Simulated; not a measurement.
Reactions of `[SiH3]O[SiH2]BS`.

Isolated molecules relaxed with PBE0-D4/def2-TZVP; ΔE leaves out vibrations. CCSD(T)/CBS adds triple-zeta CCSD(T) − MP2 to the extrapolated MP2 energy (def2 sets, frozen cores). This one scheme is used for every species. Functionals use def2-TZVPP. For Se outer-core shells are correlated without core-valence functions, which leaves a few kJ/mol of doubt a bond. Scalar relativity is left out up to krypton. One conformer a species, not always the lowest.

```json
{"reaction": "`[SiH3]O[SiH2]BS` + `O[SiH2]O[SiH2]F` → `O[SiH2][SiH2]O[SiH3]` + `F[SiH2]OBS`", "CCSD(T)/CBS(def2) (kJ/mol)": "25"}
{"reaction": "`[SiH3]O[SiH2]BS` + `BCN[SiH3]` → `BCBS` + `[SiH3]N[SiH2]O[SiH3]`", "CCSD(T)/CBS(def2) (kJ/mol)": "-191"}
{"reaction": "`[SiH3]O[SiH2]BS` + `[SiH3]NP` → `PBS` + `[SiH3]N[SiH2]O[SiH3]`", "CCSD(T)/CBS(def2) (kJ/mol)": "-125"}
{"reaction": "`[SiH3]O[SiH2]BS` + `CO[SiH2][SeH]` → `CO[SiH2]O[SiH3]` + `SB[SiH2][SeH]`", "CCSD(T)/CBS(def2) (kJ/mol)": "?"}
{"reaction": "`[SiH3]O[SiH2]BS` + `CC[SiH2][SeH]` → `SB[SiH2][SeH]` + `CC[SiH2]O[SiH3]`", "CCSD(T)/CBS(def2) (kJ/mol)": "?"}
{"reaction": "`[SiH3]O[SiH2]BS` + HCl → `SBCl` + `[SiH3]O[SiH3]`", "CCSD(T)/CBS(def2) (kJ/mol)": "-87"}
{"reaction": "`[SiH3]O[SiH2]BS` + `CC(=O)[SiH3]` → `[SiH3][SiH2]BS` + `CC(=O)O[SiH3]`", "CCSD(T)/CBS(def2) (kJ/mol)": "50"}
```

(1) Fill in the missing values. (Best estimate.)

Largest T1 diagnostic: 0.016, for `PBS`.

Answers

(1) Computed: `[SiH3]O[SiH2]BS` + `CO[SiH2][SeH]` → `CO[SiH2]O[SiH3]` + `SB[SiH2][SeH]`: -21.2 kJ/mol; `[SiH3]O[SiH2]BS` + `CC[SiH2][SeH]` → `SB[SiH2][SeH]` + `CC[SiH2]O[SiH3]`: +0.2 kJ/mol.

Wall-clock times of runs on species here (2 to 15 atoms): PBE0-D4/def2-TZVPP single point (20 runs), 0.2 to 9.6 s each on 2 to 4 threads, plus one NVIDIA H100 GPU for 2 of the runs; PBE0-D4/def2-TZVP vibrational analysis (15 runs), 1.5 s to 5.5 min each on 2 to 4 threads. They ran on various AMD EPYC, Arm Neoverse and Intel Xeon processors (where recorded). Some hosts and some GPUs were shared, so the times are rough. The program was a development build.
